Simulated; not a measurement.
One change: `C#C[Si](C)(C)Cl` becomes `C#C[Si](C)(Cl)Cl`.

PBE0-D4/def2-TZVP geometries, multiplicity 1.

```
                                          property  `C#C[Si](C)(C)Cl`
size of the dipole moment (ωB97M-V/def2-TZVPP) / D               2.00
              HOMO–LUMO gap (PBE0/def2-TZVPP) / eV               8.00
  size of the dipole moment (B3LYP/def2-TZVPP) / D               1.99
                HOMO energy (PBE0/def2-TZVPP) / eV              -8.20
    size of the dipole moment (PBE/def2-TZVPP) / D               1.95
                LUMO energy (PBE0/def2-TZVPP) / eV              -0.20
```

Task: Give the same properties after the change, and the shifts. (Best estimate.)

Result: the program gave:
```tsv
property	`C#C[Si](C)(Cl)Cl`	shift
size of the dipole moment (ωB97M-V/def2-TZVPP) / D	2.19	0.19
HOMO–LUMO gap (PBE0/def2-TZVPP) / eV	8.04	0.04
size of the dipole moment (B3LYP/def2-TZVPP) / D	2.17	0.18
HOMO energy (PBE0/def2-TZVPP) / eV	-8.61	-0.41
size of the dipole moment (PBE/def2-TZVPP) / D	2.11	0.16
LUMO energy (PBE0/def2-TZVPP) / eV	-0.57	-0.37
```

Dipoles are sizes alone; their direction can turn.

B3LYP here is the variant with VWN-RPA as its local correlation; programs differ in this.

Positive LUMOs are unbound, so they and the gaps depend on the basis.

Wall times of runs on species here (10 to 13 atoms): PBE0-D4/def2-TZVPP single point (2 runs), 2.3 to 6 s each on 2 to 4 threads, plus one NVIDIA H100 GPU for one of the runs; PBE0-D4/def2-TZVP vibrational analysis, 3.4 min on 4 threads. They ran on AMD EPYC 7R13 or Arm Neoverse V2. The hosts and some GPUs were shared, and the program was a development build.
